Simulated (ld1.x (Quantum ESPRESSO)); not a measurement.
**Cutoff test, curium, TM**

Cm, norm-conserving Troullier–Martins (Kleinman–Bylander form), made with ld1.x (Quantum ESPRESSO) 7.5 (PBEsol, scalar-relativistic). Core [Xe] 4f14 5d10 6s2, reference 5f7 6p6 6d1 7s0 7p0 (charge +2). Waves: 7s (bound, empty): rc 2.60 bohr; 6p (bound): rc 1.80 bohr; 5f (bound): rc 1.15 bohr; 6d (bound): rc 2.45 bohr. Local part: the d channel. Core correction: none.

The pseudo-atom Hamiltonian at the reference potential is diagonalised in spherical Bessel functions j_l(qr) that vanish at 20 bohr, with q² up to the cutoff. All-electron valence levels (Ry): 7s -1.1604, 6p -2.9284, 7p -0.7606, 5f -1.5194, 6d -1.0658.

Problem. How do the lowest levels (Ry) of each channel move with the cutoff, and are there ghosts?

Solution.

```tsv
cutoff (Ry)	s #1	s #2	p #1	p #2	p #3	f #1	d #1	Σ f·Δε (mRy)
8	-1.2411	-1.1443	-2.8328	-0.7514	-0.3425	-0.3399	-1.0493	8846.2
15	-1.3023	-1.1579	-2.8607	-0.7590	-0.3457	-0.3458	-1.0653	8621.8
21	-1.3138	-1.1598	-2.8998	-0.7623	-0.3467	-0.3481	-1.0656	8370.9
30	-1.3156	-1.1601	-2.9241	-0.7650	-0.3475	-0.3547	-1.0658	8178.0
45	-1.3165	-1.1603	-2.9259	-0.7651	-0.3475	-0.4133	-1.0658	7757.3
60	-1.3167	-1.1604	-2.9280	-0.7653	-0.3476	-0.7194	-1.0658	5602.0
80	-1.3167	-1.1604	-2.9283	-0.7653	-0.3476	-1.2227	-1.0658	2077.3
100	-1.3167	-1.1604	-2.9284	-0.7654	-0.3476	-1.4327	-1.0658	606.3
140	-1.3167	-1.1604	-2.9284	-0.7654	-0.3476	-1.5136	-1.0658	39.8
200	-1.3167	-1.1604	-2.9284	-0.7654	-0.3476	-1.5192	-1.0658	0.6
260	-1.3167	-1.1604	-2.9284	-0.7654	-0.3476	-1.5193	-1.0658	0.1
400	-1.3167	-1.1604	-2.9284	-0.7654	-0.3476	-1.5193	-1.0658	0.0
```

Result: ghost state, extra bound levels that the all-electron valence spectrum of the same l lacks: s at -17.9 eV (a true bound ghost makes a file unfit for plane-wave use); 10 mRy is reached at 160 Ry and 1 mRy at 200 Ry.

6 of 7 tests not solved or not reliable.

Run time: the run behind this needed 12 s of wall time on one thread (processor not recorded).
